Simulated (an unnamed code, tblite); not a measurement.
Forces on mer-TiCl3(THF)3 (C₁₂H₂₄Cl₃O₃Ti) at its r2SCAN-D4/def2-SVP geometry. Total charge 0; doublet.

The xTB rows come from tblite. Single mean-field runs in def2-TZVP are fitted with def2-universal-jkfit.

GFN1-xTB (tblite), largest force 0.70 eV/Å:

```xyz
43
positions Å, forces eV/Å
C    -0.894   -0.114   -2.319    0.192    0.031    0.394
C    -0.381   -0.838   -3.556   -0.087    0.039   -0.441
C     0.183   -2.131   -2.965    0.014   -0.405   -0.273
C     0.845   -1.618   -1.700   -0.024    0.242    0.360
C    -0.959   -2.576    1.437    0.099    0.480   -0.090
C    -0.336   -3.786    2.109   -0.063   -0.479   -0.016
C     0.443   -3.137    3.255    0.084   -0.217    0.405
C     1.030   -1.903    2.589   -0.226    0.297   -0.411
C     1.212    3.137   -0.092   -0.267   -0.499   -0.009
C     0.723    4.560   -0.296    0.223    0.408   -0.127
C    -0.680    4.492    0.306   -0.206    0.328    0.273
C    -1.174    3.156   -0.212    0.267   -0.444   -0.253
Cl    2.338    0.193    0.435   -0.356    0.092    0.131
Cl   -2.374    0.157    0.556    0.430    0.059    0.045
Cl   -0.033    1.468    2.763    0.068   -0.363   -0.594
O    -0.042   -0.574   -1.238   -0.018    0.119    0.063
O     0.050   -1.540    1.570    0.010    0.115   -0.024
O     0.015    2.305   -0.227   -0.106    0.021    0.151
Ti   -0.003    0.374    0.733   -0.052    0.151    0.290
H    -0.810    0.982   -2.372    0.035   -0.162   -0.117
H    -1.931   -0.375   -2.055    0.105   -0.035   -0.164
H    -1.174   -1.002   -4.301    0.187   -0.018    0.259
H     0.426   -0.261   -4.040   -0.218   -0.137    0.163
H    -0.634   -2.832   -2.720    0.224    0.221   -0.048
H     0.892   -2.647   -3.630   -0.173    0.224    0.167
H     0.944   -2.355   -0.889   -0.102    0.032   -0.219
H     1.839   -1.177   -1.884   -0.133   -0.069   -0.102
H    -1.181   -2.689    0.365    0.123   -0.126    0.179
H    -1.876   -2.227    1.940    0.114   -0.138    0.039
H    -1.093   -4.510    2.445    0.201    0.258   -0.025
H     0.353   -4.304    1.419   -0.189    0.184    0.192
H    -0.247   -2.846    4.066    0.180   -0.066   -0.241
H     1.220   -3.787    3.683   -0.202    0.158   -0.203
H     1.152   -1.032    3.249   -0.062   -0.196    0.046
H     1.983   -2.096    2.071   -0.108   -0.092    0.132
H     1.947    2.779   -0.825   -0.130    0.157    0.010
H     1.612    2.976    0.921   -0.014    0.149   -0.095
H     1.380    5.293    0.197   -0.232   -0.235   -0.072
H     0.673    4.813   -1.370   -0.001   -0.107    0.314
H    -0.622    4.460    1.407    0.009    0.049   -0.293
H    -1.335    5.325    0.009    0.230   -0.250    0.024
H    -1.930    2.664    0.415    0.094    0.184   -0.014
H    -1.553    3.223   -1.248    0.080    0.040    0.197
```

GFN2-xTB (tblite), largest force 0.71 eV/Å:

```
C 0.353 -0.095 0.399
C -0.070 0.036 -0.523
C 0.008 -0.448 -0.313
C -0.216 0.370 0.253
C 0.340 0.542 0.039
C -0.076 -0.533 -0.011
C 0.072 -0.262 0.467
C -0.451 0.250 -0.484
C -0.499 -0.467 0.067
C 0.248 0.476 -0.136
C -0.225 0.392 0.299
C 0.494 -0.490 -0.105
Cl -0.492 0.036 0.055
Cl 0.538 0.028 0.051
Cl 0.006 -0.365 -0.592
O -0.002 0.142 0.223
O 0.001 0.225 -0.103
O -0.069 -0.046 0.002
Ti -0.024 0.122 0.149
H 0.022 -0.173 -0.068
H 0.144 -0.030 -0.090
H 0.264 -0.005 0.291
H -0.245 -0.187 0.204
H 0.245 0.273 -0.066
H -0.248 0.239 0.205
H -0.058 0.088 -0.197
H -0.151 -0.053 -0.066
H 0.076 -0.066 0.172
H 0.115 -0.120 0.042
H 0.277 0.281 -0.055
H -0.200 0.208 0.229
H 0.203 -0.071 -0.299
H -0.274 0.195 -0.208
H -0.033 -0.134 0.015
H -0.113 -0.062 0.088
H -0.122 0.096 0.026
H -0.033 0.103 -0.058
H -0.289 -0.268 -0.133
H -0.011 -0.124 0.350
H 0.022 0.015 -0.343
H 0.275 -0.285 0.067
H 0.096 0.130 -0.015
H 0.100 0.038 0.171
```

PBE-D4/def2-TZVP (unnamed code), largest force 0.28 eV/Å:

```
C -0.135 0.113 -0.158
C -0.044 0.068 -0.214
C 0.025 -0.210 -0.077
C 0.161 -0.171 -0.030
C -0.195 -0.138 -0.044
C -0.055 -0.215 -0.059
C 0.057 -0.067 0.208
C 0.158 -0.014 0.156
C 0.205 0.092 0.062
C 0.138 0.177 -0.080
C -0.133 0.120 0.115
C -0.222 0.081 -0.024
Cl 0.095 0.011 0.004
Cl -0.071 0.007 0.038
Cl 0.001 -0.004 0.087
O -0.014 0.097 0.201
O 0.013 0.213 -0.120
O -0.003 -0.248 -0.133
Ti -0.013 0.060 0.110
H 0.000 -0.077 -0.012
H 0.060 0.015 -0.028
H 0.048 0.004 0.063
H -0.057 -0.032 0.029
H 0.058 0.042 -0.017
H -0.044 0.050 0.045
H -0.022 0.041 -0.077
H -0.049 -0.034 -0.002
H 0.038 -0.020 0.092
H 0.061 -0.033 -0.025
H 0.051 0.062 -0.014
H -0.053 0.031 0.049
H 0.054 -0.018 -0.052
H -0.052 0.044 -0.047
H -0.021 -0.071 -0.034
H -0.056 0.001 0.040
H -0.059 0.032 0.031
H -0.011 0.042 -0.074
H -0.055 -0.064 -0.026
H 0.010 -0.014 0.081
H -0.019 0.031 -0.084
H 0.052 -0.057 0.007
H 0.071 0.052 -0.057
H 0.032 0.003 0.069
```

Wall times with 43 atoms in the input: PBE-D4/def2-TZVP single point in the unnamed code, 9.5 s on one NVIDIA H100 GPU, with 2 threads of AMD EPYC 7R13. The times give a sense of scale. The hosts and some GPUs were shared with other jobs. The unnamed code was a development build.
